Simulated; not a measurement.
The numbers below are computed, except where a source is named.
Cm V, configuration [Hg] 5f6 6p4 6d2 (not the ground configuration). Code: a radial shooting solver on a logarithmic mesh with Libxc functionals. Model: scalar-relativistic Kohn-Sham, Wu-Cohen GGA, spin-polarised, spherical densities, point nucleus; open shells are filled with parallel spins first (spin-orbit coupling, left out, can overturn this in heavy ions).

Normalised radial functions P(r) = r R(r), r in bohr:

```
   r/bohr * 5d down, o 6p up, + 6d up (the largest magnitude, 1.23, reaches the edge; | marks zero, & curves that meet)
0.0008246                             &
 0.001109                             &
 0.001502                             &
 0.002036                             &
 0.002738                             &
  0.00371                             &
 0.005029                             &o
 0.006815                             &o
 0.009163                             & o
  0.01242                             +*o
  0.01683                             +* o
  0.02263                             |+* o
  0.03067                             |+  &
  0.04156                             | +o  *
  0.05632                             o  +     *
  0.07573                         o   |   +       *
   0.1026                       o     |   +     *
   0.1391                          o  |+*
    0.187                    *    +   |   o
   0.2534             *         +     |       o
   0.3435                    *     +  | o
   0.4655                    o        |    +     *
   0.6259                   o         |        +                 *
   0.8482                             | o +                      *
     1.15                      +      |               *o
    1.546             +               |     *              o
    2.095            +                |*            o
    2.839                  +          *    o
    3.847                         +   *o
    5.173                            +&
     7.01                             &
```

5d down: eigenvalue -164.19 eV, 2 radial nodes at r = 0.147, 0.398 bohr, <r> = 0.798 bohr, 90 % of the charge inside 1.16 bohr. 6p up: eigenvalue -68.771 eV, 4 radial nodes at r = 0.0562, 0.159, 0.364, 0.814 bohr, <r> = 1.57 bohr, 90 % of the charge inside 2.23 bohr. 6d up: eigenvalue -38.158 eV, 3 radial nodes at r = 0.146, 0.385, 0.962 bohr, <r> = 2.10 bohr, 90 % of the charge inside 3.03 bohr.

Timing: the run behind this took 0.5 s of wall time on one thread (processor not recorded).
